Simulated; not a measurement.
## Nudged elastic band run: CH₃B₂ClO

input.yaml

```yaml
crystal:
  periodic: [false, false, false]
  atoms:
    - { symbol: O, position_ang: [0.26038, 2.457209, -0.016993] }
    - { symbol: C, position_ang: [0.511819, 1.345316, 0.088217] }
    - { symbol: B, position_ang: [0.704188, -0.119877, 0.157237] }
    - { symbol: B, position_ang: [-0.781382, -0.807667, -0.277252] }
    - { symbol: Cl, position_ang: [-2.30188, 0.050505, -0.323911] }
    - { symbol: H, position_ang: [0.759456, -0.435903, 1.351019] }
    - { symbol: H, position_ang: [1.690557, -0.485138, -0.471547] }
    - { symbol: H, position_ang: [-0.843138, -2.004445, -0.50676] }
basis:
  gaussian: { orbitals: def2-SVP }
hamiltonian:
  xc: lda
neb:
  order_check: false
  images: 7
  f_tol: 0.05
  max_iterations: 60
  initial_path: idpp
  final_atoms:
    - { symbol: O, position_ang: [0.19445826, 2.45378094, 0.19929651] }
    - { symbol: C, position_ang: [0.4701823, 1.34307636, 0.22871311] }
    - { symbol: B, position_ang: [0.67913441, -0.12146411, 0.246942] }
    - { symbol: B, position_ang: [-0.80352253, -0.80817656, -0.19776481] }
    - { symbol: Cl, position_ang: [-2.10837796, 0.05821144, -0.97019939] }
    - { symbol: H, position_ang: [1.18410049, -0.50655813, 1.29434074] }
    - { symbol: H, position_ang: [1.35932827, -0.4113548, -0.74421416] }
    - { symbol: H, position_ang: [-0.97530325, -2.00751514, -0.057104] }
```

Run as:

```bash
$ dft run input.yaml --threads 1 --pin off --max-ram 2048MiB --backend cpu --events-out ev --progress --plain --runs-dir out
```

Output, in part (warnings, iteration lines, the closing report on the highest movable image, with atoms numbered from 0):

```
NEB end point (image 0): max|allowed force component| = 6.187e-3 eV/Å (the criterion of neb.relax_end_points is 1.000e-2)
NEB end point (image 8): max|allowed force component| = 8.910e-3 eV/Å (the criterion of neb.relax_end_points is 1.000e-2)
NEB iter   1: max|band force component| = 7.024e-1 eV/Å  barrier→ = 0.0216 eV  barrier← = 0.0215 eV  Δτ_max = 0.0288 Å  (242 SCF iters)
NEB iter   2: max|band force component| = 3.233e-1 eV/Å  barrier→ = 0.0058 eV  barrier← = 0.0057 eV  CI = image 4  Δτ_max = 0.0139 Å  (218 SCF iters)
NEB iter   3: max|band force component| = 9.350e-2 eV/Å  barrier→ = 0.0020 eV  barrier← = 0.0019 eV  CI = image 4  Δτ_max = 0.0110 Å  (219 SCF iters)
NEB iter   4: max|band force component| = 7.198e-2 eV/Å  barrier→ = 0.0019 eV  barrier← = 0.0019 eV  CI = image 4  Δτ_max = 0.0067 Å  (206 SCF iters)
NEB iter   5: max|band force component| = 2.054e-2 eV/Å  barrier→ = 0.0017 eV  barrier← = 0.0017 eV  CI = image 4  Δτ_max = 0.0000 Å  (388 SCF iters)
Total energy: -16920.60036631 eV, -621.8205942669 hartree
Atom 0 at     0.205567     2.452442     0.145682 Å, force    -0.000221     0.002149     0.000748 eV/Å
Atom 1 at     0.472261     1.341938     0.220388 Å, force    -0.001820    -0.005794    -0.001440 eV/Å
Atom 2 at     0.670504    -0.124538     0.258638 Å, force    -0.004895    -0.002208    -0.001672 eV/Å
Atom 3 at    -0.772887    -0.804658    -0.320335 Å, force    -0.003400     0.010100    -0.004688 eV/Å
Atom 4 at    -2.178629     0.084994    -0.851688 Å, force     0.010999    -0.007371     0.004875 eV/Å
Atom 5 at     0.868720    -0.491480     1.416001 Å, force     0.002403     0.001768     0.000576 eV/Å
Atom 6 at     1.599862    -0.439014    -0.484069 Å, force    -0.000172     0.000484     0.001683 eV/Å
Atom 7 at    -0.865396    -2.019684    -0.384605 Å, force    -0.002893     0.000873    -0.000082 eV/Å
Dipole moment:     0.084449     0.151443     0.036729 e Å
```

The forces met the threshold. The top lies less than 8 meV above the higher end, about what the thresholds resolve: that end is a shoulder or a very shallow well. A vibrational analysis at the climbing image gives one clearly imaginary mode, 46i cm⁻¹: a first-order saddle point.

Final band (atoms are numbered from 1 in the order of the input):

```
image  path coordinate (Å)  energy (kcal/mol)  dihedral H6–B3–B4–Cl5 (°)
    0                 0.00                0.0                         96
    1                 0.13                0.0                        102
    2                 0.27                0.0                        107
    3                 0.40                0.0                        113
    4                 0.54                0.0                        119
    5                 0.67                0.0                        125
    6                 0.81                0.0                        131
    7                 0.94                0.0                        137
    8                 1.08                0.0                        143
```

The run took 100 s on 1 thread of Arm Neoverse N1 (shared host), peak memory 0.12 GiB.
